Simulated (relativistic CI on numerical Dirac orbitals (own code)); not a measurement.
## Bh XXXIX: sensitivity of the levels to the model

Base calculation: Dirac-Coulomb-Breit CI, orbitals from a KLI potential per configuration, model QED, unscaled Slater integrals.

CI space (outside the closed core [Kr] 4d10 4f14): 5s²5p⁶5d, 5s²5p⁶5f, 5s²5p⁵5d², 5s²5p⁶5g, 5s²5p⁵5d5f, 5s²5p⁶6s, 5s5p⁶5d², 5s²5p⁶6p, 5s²5p⁵5d5g, 5s5p⁶5d5f, 5s²5p⁶6d, 5s²5p⁵5d6s, 5p⁶5d³, 5p⁵5d⁴, 5p⁵5d³5f. Double excitations out of closed p, d and f shells are left out; levels of such configurations are missing from the list, as are those of other unlisted configurations, and high levels can miss mixing partners. These lack a partner that the ground configuration has and come out too high: 5s²5p⁵5d5g, 5s²5p⁵5d6s.

The lowest level and the first level of each name with at least 55 % of one term (blank where a level has no safe partner in the second run):

| Level | Base (cm⁻¹) | Shift (cm⁻¹) |
| --- | --- | --- |
| 5s²5p⁶5d ²D3/2 | 0 | 0 |
| 5s²5p⁶5d ²D5/2 | 253350 | -31 |
| 5s²5p⁵5d² ⁴D°1/2 | 1193400 | -1376 |
| 5s²5p⁵5d² ⁴G°9/2 | 1438772 | -1337 |
| 5s²5p⁵5d² ²H°11/2 | 1467517 | -1348 |
| 5s²5p⁵5d² ²G°9/2 | 1520664 | -1370 |
| 5s²5p⁵5d² ²F°5/2 | 1575196 | -1382 |
| 5s²5p⁵5d² ²P°1/2 | 1652047 | -1398 |
| 5s²5p⁵5d² ⁴G°11/2 | 1690912 | -1296 |
| 5s²5p⁶5f ²F°5/2 | 1863761 | -1310 |
| 5s²5p⁶5f ²F°7/2 | 1936587 | -1279 |
| 5s²5p⁶6s ²S1/2 | 2348468 | -2371 |
| 5s²5p⁶6p ²P°1/2 | 2743285 | -2575 |
| 5s²5p⁵5d5f ⁴G5/2 | 2915529 | -2608 |

At this charge energies of transitions that change n are usually good to better than 1 %, and those within a shell (Δn = 0) to a few per cent.

(1) One thing was changed in a second run, which moved the levels as shown. Which?
A. configuration mixing switched off
B. Breit term removed
C. QED terms removed
D. one mean potential for all configurations

## Answers

(1) D. One mean potential for all configurations. One potential for all configurations removes the relaxation of the orbitals, which moves whole configurations and changes the integrals a little.

LS names give the leading component of a level, which can be under half, so a name can repeat, a term be missing and a line seem to break the LS rules.

Of two timed runs behind this, the shorter took 1.9 s of wall time and the longer 3 s, on one thread of Arm Neoverse N1. The hosts were shared with other jobs.
